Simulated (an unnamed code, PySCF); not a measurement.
Reaction 3 R1 → 4 P1, each structure at its B3LYP-D3(BJ)/def2-TZVP stationary point, reached from a drawn start (curvature not checked).
P1: H6Si3 (SMILES [SiH2]1[SiH2][SiH2]1), charge 0, multiplicity 1.
R1, H8Si4 (SMILES [SiH2]1[SiH2][SiH2][SiH2]1) (charge 0, multiplicity 1):
```
atom    x (Å)    y (Å)    z (Å)
----  -------  -------  -------
Si     1.6781   0.0000   0.0000
H      2.5451   0.0000   1.2058
H      2.5451   0.0000  -1.2058
Si     0.0000   1.6781   0.0000
H      0.0000   2.5451   1.2058
H      0.0000   2.5451  -1.2058
Si    -1.6781   0.0000   0.0000
H     -2.5451   0.0000   1.2058
H     -2.5451   0.0000  -1.2058
Si     0.0000  -1.6781   0.0000
H      0.0000  -2.5451   1.2058
H      0.0000  -2.5451  -1.2058
```

R1 kept the planar ring of its start; free cyclotetrasilane is puckered. P less R. No zero-point or thermal terms.

Correlated levels freeze the cores. CBS(a, b) extrapolates the correlation energy as X⁻³ and adds the Hartree–Fock energy of set b.

Run with the unnamed code with Gaussian orbitals; PySCF for M06-2X and the D3/D4 terms. All values are computed, each at the level named.

**Question.** Predict the reaction energy from M06-2X/def2-TZVPP.

**Answer.** 4.12 eV

**Question.** Predict the reaction energy from MP2/CBS(cc-pV(T+d)Z, cc-pV(Q+d)Z) + ΔCCSD(T)/cc-pV(T+d)Z.

**Answer.** 4.30 eV

**Question.** Estimate the reaction energy that CAM-B3LYP-D3(BJ)/def2-TZVPP returns for this input.

**Answer.** 4.40 eV
